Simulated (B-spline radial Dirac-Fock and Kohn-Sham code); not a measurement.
## Form factor and incoherent scattering function of Es²⁺

System: the Es²⁺ ion, [Rn] 5f11.

Level of theory: Dirac-Fock orbitals of the configuration average with a finite nucleus; a B-spline atomic structure program. f₀ is the Fourier transform of the spherical electron density, S the Waller-Hartree incoherent function, and s = sin θ/λ. The electron scattering factor follows from the Mott-Bethe formula f_e = 0.023934 Å⁻¹·(Z − f₀)/s².

```csv
s (Å⁻¹),f₀,S,f_e (Å)
0,97.000,0.000,–
0.05,96.043,1.078,28.312
0.1,93.350,3.808,13.523
0.15,89.382,7.166,10.231
0.2,84.703,10.414,8.555
0.25,79.811,13.365,7.348
0.3,75.056,16.106,6.368
0.35,70.629,18.721,5.543
0.4,66.601,21.220,4.847
0.45,62.970,23.588,4.258
0.5,59.700,25.825,3.762
0.6,54.054,29.979,2.988
0.7,49.332,33.800,2.426
0.8,45.310,37.325,2.008
0.9,41.841,40.584,1.689
1,38.812,43.616,1.441
1.1,36.128,46.435,1.244
1.2,33.711,49.023,1.085
1.4,29.456,53.457,0.849
1.6,25.782,57.022,0.685
1.8,22.630,60.014,0.564
2,20.016,62.673,0.473
2.5,15.654,68.504,0.319
3,13.301,73.390,0.228
3.5,11.626,77.256,0.171
4,10.073,80.196,0.133
5,7.409,84.290,0.088
6,5.775,87.101,0.062
```

f₀ starts at the number of electrons, 97, and has fallen to half at s ≈ 0.72 Å⁻¹. The sum of ⟨r²⟩ over the electrons is 52.82 bohr². For an ion f_e diverges as s goes to zero, because of the net charge.

Values without a named source are computed, but for edge energies of neutral atoms, which are taken from tables.
